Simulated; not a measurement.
Results of a calculation; reference values are marked as such.
Initial-state core-level shifts of the berkelium ion Bk+ when its valence configuration changes from [Rn] 5f9 7s1. Level of theory: Dirac Kohn-Sham, PBE, spin-unpolarised, spherical densities, finite nucleus; open shells fill j = l - 1/2 first; Fermi nuclear charge, rms radius 5.82 fm (estimated from 0.836 A^(1/3) + 0.57 fm) (a radial shooting solver on a logarithmic mesh with Libxc functionals). Shifts are changes of the shell-averaged eigenvalues in eV (positive: less bound); the change of the density at the nucleus, which sets a Mossbauer isomer shift, is in e/bohr^3, on a base of 9.453e+06.

valence               1s       3p       3d       6p  density at nucleus
5f8 6d1 7s1       -4.466   -5.021   -5.007   -2.576              +154.3
5f10              +4.753   +5.186   +5.180   +3.502              -348.5
5f8.5 7s1 7p0.5   -3.400   -3.670   -3.666   -2.513              +102.8
5f7 7s1 7p2      -14.684  -16.001  -15.986  -10.172              +494.8
5f9.5 7s0.5       +2.564   +2.802   +2.798   +1.851              -190.3
5f8 7s2           -5.937   -6.528   -6.521   -4.025              +475.7
5f9 7p1           -1.094   -1.074   -1.074   -1.095              -229.4
5f8.5 6d0.5 7s1   -2.186   -2.448   -2.441   -1.295               +74.2
5f6 7s2 7p2      -21.951  -24.135  -24.113  -14.406             +1160.8

Timing: 10 timed runs behind this took 0.26 to 0.3 s of wall time each (median 0.29 s), on one thread of Arm Neoverse N1. The hosts were shared, so the times are rough.
